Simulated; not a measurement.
C₂H₅FSn, relaxed with RKS PBE-D4/def2-SVP from a rough embedded geometry. The force threshold is 0.03 eV/Å; the program also tests the step.

Total charge 0; spin multiplicity 1. Sn takes the def2 core potential. The bonds changed during the relaxation, so this is another structure than the one it started from.

Start:

```xyz
9

F     0.997   -0.804   -1.489
C     0.712   -0.557   -0.180
C    -0.687   -0.856    0.205
Sn   -0.363    1.351    0.153
H     1.483   -0.801    0.562
H    -1.318   -1.281   -0.558
H    -0.759   -1.210    1.293
H    -0.476    2.064   -1.456
H     0.411    2.094    1.470
```

```json
{"step": "1", "energy (eV)": "-10691.8633", "largest force (eV/Å)": "2.108", "largest move (Å)": "0.000"}
{"step": "2", "energy (eV)": "-10692.0376", "largest force (eV/Å)": "0.495", "largest move (Å)": "0.169"}
{"step": "3", "energy (eV)": "-10692.0831", "largest force (eV/Å)": "0.386", "largest move (Å)": "0.082"}
{"step": "4", "energy (eV)": "-10692.1897", "largest force (eV/Å)": "0.968", "largest move (Å)": "0.198"}
{"step": "5", "energy (eV)": "-10692.4360", "largest force (eV/Å)": "1.297", "largest move (Å)": "0.195"}
{"step": "6", "energy (eV)": "-10692.7023", "largest force (eV/Å)": "1.275", "largest move (Å)": "0.195"}
{"step": "7", "energy (eV)": "-10692.7935", "largest force (eV/Å)": "1.433", "largest move (Å)": "0.200"}
{"step": "8", "energy (eV)": "-10692.8727", "largest force (eV/Å)": "0.788", "largest move (Å)": "0.164"}
{"step": "9", "energy (eV)": "-10692.8925", "largest force (eV/Å)": "0.199", "largest move (Å)": "0.200"}
{"step": "10", "energy (eV)": "-10692.9031", "largest force (eV/Å)": "0.082", "largest move (Å)": "0.109"}
{"step": "11", "energy (eV)": "-10692.9079", "largest force (eV/Å)": "0.120", "largest move (Å)": "0.109"}
{"step": "12", "energy (eV)": "-10692.9105", "largest force (eV/Å)": "0.098", "largest move (Å)": "0.037"}
{"step": "13", "energy (eV)": "-10692.9126", "largest force (eV/Å)": "0.091", "largest move (Å)": "0.080"}
{"step": "14", "energy (eV)": "-10692.9134", "largest force (eV/Å)": "0.090", "largest move (Å)": "0.040"}
{"step": "15", "energy (eV)": "-10692.9139", "largest force (eV/Å)": "0.126", "largest move (Å)": "0.031"}
{"step": "16", "energy (eV)": "-10692.9144", "largest force (eV/Å)": "0.039", "largest move (Å)": "0.014"}
{"step": "17", "energy (eV)": "-10692.9145", "largest force (eV/Å)": "0.007", "largest move (Å)": "0.005"}
```

End:

```xyz
9

F     0.911   -0.888   -1.598
C     0.661   -0.689   -0.309
C    -0.580   -0.927    0.223
Sn   -0.983    1.591    0.168
H     1.545   -0.374    0.270
H    -1.369   -1.370   -0.403
H    -0.683   -0.976    1.317
H     0.239    1.834   -1.121
H     0.260    1.799    1.453
```

Hardware: 4 threads of a server CPU on a shared host. Wall time 17 s, peak host memory 0.13 GiB.
